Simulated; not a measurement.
```yaml
crystal:
  periodic: [false, false, false]
  atoms:
    - {symbol: Tc, position_ang: [0.000139, -0.000234, 0.141132]}
    - {symbol: N, position_ang: [0.002244, -0.005774, 1.725441]}
    - {symbol: Cl, position_ang: [2.369902, 0.012958, -0.469370]}
    - {symbol: Cl, position_ang: [-0.017565, 2.371985, -0.459616]}
    - {symbol: Cl, position_ang: [-2.371050, -0.010100, -0.463865]}
    - {symbol: Cl, position_ang: [0.016320, -2.368847, -0.473721]}
basis:
  gaussian: {orbitals: cc-pVTZ-DK}
total_charge: -2
magnetization: {spin_polarized: true, initial_magnetization: 0}
hamiltonian: {xc: {name: HF}}
correlation: {method: mp2, frozen_orbitals: {Tc: 9}}
scf: {omitted_lower_state_checks: [starts]}
output: {forces: true}
```

```sh
$ dft run in.yaml --threads 4 --pin off --events-out ev --progress --plain --max-ram 8704MiB
```

Output, abridged:

```
Functional definition: HF
Error: "frozen_orbitals" has no count for N
```

In this input frozen orbitals are typed for one element alone, and the program wants a count for each (the count typed has to fit that element's core, too). The input was rejected before any iteration.

Run time: the run behind this (6 atoms in its input) lasted 0.1 s of wall time on 4 threads of Arm Neoverse V1. The host was shared with other jobs. The program was a development build.
